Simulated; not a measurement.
All-electron atom: O3+ in [He] 2s1.75 2p1 3s0.25 (fractional occupations, a model configuration).

All-electron calculation, non-relativistic Kohn-Sham, exchange-only PBE, spin-unpolarised, spherical densities, point nucleus. Program: a radial shooting solver on a logarithmic mesh with Libxc functionals.

Energy parts (Ry):
total: -140.98534
kinetic: 140.98534
electron-nucleus: -311.16071
Hartree: 41.99564
exchange: -12.80561

Orbitals (lengths in bohr, moments of r in powers of bohr; <r^-3> diverges for s and p1/2; r(max) is where P^2 peaks; r(90%) holds 90 % of the orbital's charge):
| orbital | occ. | eigenvalue (Ry) | r(max) | r(90%) | <r^-3> | <r> |
|---|---|---|---|---|---|---|
| 1s | 2 | -43.36155 | 0.1292 | 0.357 | - | 0.1993 |
| 2s | 1.75 | -5.94656 | 0.8021 | 1.51 | - | 0.9720 |
| 2p | 1 | -4.90703 | 0.6949 | 1.49 | 8.700 | 0.9087 |
| 3s | 0.25 | -1.89475 | 2.434 | 3.89 | - | 2.662 |

The highest occupied level is 3s at -25.779 eV. Summed over all electrons, <r^2> = 5.090 bohr^2, which gives a Langevin (diamagnetic) susceptibility term of -4.03 x 10^-6 cm^3/mol.

Run on one thread of a shared host, so times are rough (Arm Neoverse N1): 0.06 s of CPU time, 0.06 s wall, 13 iterations on 2476 mesh points.
